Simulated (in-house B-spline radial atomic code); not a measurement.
Orbital energies and mean radii along the 51-electron series, configuration 1s2 2s2 2p6 3s2 3p6 3d10 4s2 4p6 4d10 4f5/2(5). The effective charge is n√(-2ε), a non-relativistic measure. Computed with a B-spline radial code for spherical atoms: Dirac-Hartree-Fock, jj configuration that fills j = l - 1/2 first, finite nuclei.

For ions that NIST doesn't list, the configuration is carried over from the isoelectronic series.

```csv
ion,Z,energy of 4s1/2 (Eh),mean radius of 4s1/2 (bohr),energy of 4f5/2 (Eh),mean radius of 4f5/2 (bohr),energy of 4p1/2 (Eh),mean radius of 4p1/2 (bohr),energy of 4d3/2 (Eh),mean radius of 4d3/2 (bohr),effective charge of 4s1/2
Np42+,93,-113.87,0.30234,-73.708,0.30105,-107.83,0.29883,-87.696,0.31846,60.364
Pu43+,94,-118.36,0.29717,-76.9,0.29571,-112.2,0.29352,-91.22,0.3132,61.544
Am44+,95,-122.97,0.29212,-80.155,0.29056,-116.67,0.28835,-94.813,0.30811,62.73
Cm45+,96,-127.69,0.28719,-83.474,0.28559,-121.25,0.28331,-98.476,0.30317,63.922
Bk46+,97,-132.51,0.28237,-86.858,0.28079,-125.94,0.27839,-102.21,0.29838,65.119
Cf47+,98,?,?,?,?,?,?,?,?,?
Es48+,99,?,?,?,?,?,?,?,?,?
Fm49+,100,-147.68,0.26859,-97.391,0.26734,-140.69,0.26431,-113.82,0.28482,68.743
Md50+,101,-152.97,0.26419,-101.03,0.26314,-145.84,0.25982,-117.84,0.28055,69.964
No51+,102,?,?,?,?,?,?,?,?,?
Lr52+,103,-163.91,0.25568,-108.5,0.25513,-156.51,0.25114,-126.07,0.27236,72.424
Rf53+,104,-169.58,0.25155,-112.33,0.25131,-162.03,0.24693,-130.3,0.26844,73.665
Db54+,105,-175.38,0.24751,-116.23,0.2476,-167.69,0.24281,-134.59,0.26461,74.914
Sg55+,106,-181.31,0.24354,-120.19,0.244,-173.48,0.23877,-138.96,0.26088,76.17
```

Question: Fill in the row of Cf47+.

Answer: energy of 4s1/2 (Eh): -137.45; mean radius of 4s1/2 (bohr): 0.27767; energy of 4f5/2 (Eh): -90.305; mean radius of 4f5/2 (bohr): 0.27616; energy of 4p1/2 (Eh): -130.74; mean radius of 4p1/2 (bohr): 0.27358; energy of 4d3/2 (Eh): -106.01; mean radius of 4d3/2 (bohr): 0.29373; effective charge of 4s1/2: 66.321.

Question: Fill in the row of Es48+.

Answer: energy of 4s1/2 (Eh): -142.51; mean radius of 4s1/2 (bohr): 0.27308; energy of 4f5/2 (Eh): -93.816; mean radius of 4f5/2 (bohr): 0.27167; energy of 4p1/2 (Eh): -135.66; mean radius of 4p1/2 (bohr): 0.26889; energy of 4d3/2 (Eh): -109.88; mean radius of 4d3/2 (bohr): 0.28921; effective charge of 4s1/2: 67.529.

Question: Fill in the row of No51+.

Answer: energy of 4s1/2 (Eh): -158.38; mean radius of 4s1/2 (bohr): 0.25989; energy of 4f5/2 (Eh): -104.73; mean radius of 4f5/2 (bohr): 0.25907; energy of 4p1/2 (Eh): -151.11; mean radius of 4p1/2 (bohr): 0.25543; energy of 4d3/2 (Eh): -121.92; mean radius of 4d3/2 (bohr): 0.2764; effective charge of 4s1/2: 71.191.

Question: How does the screening of 4s1/2 change?

Answer: Z less the effective charge goes from 32.64 at Z = 93 to 29.83 at Z = 106; as the effective charge is taken from the energy by the non-relativistic formula, relativistic binding enters this too.

Run times: 14 timed runs behind this took 0.43 to 1.4 s of wall time each (median 0.66 s), on one thread (processor not recorded).
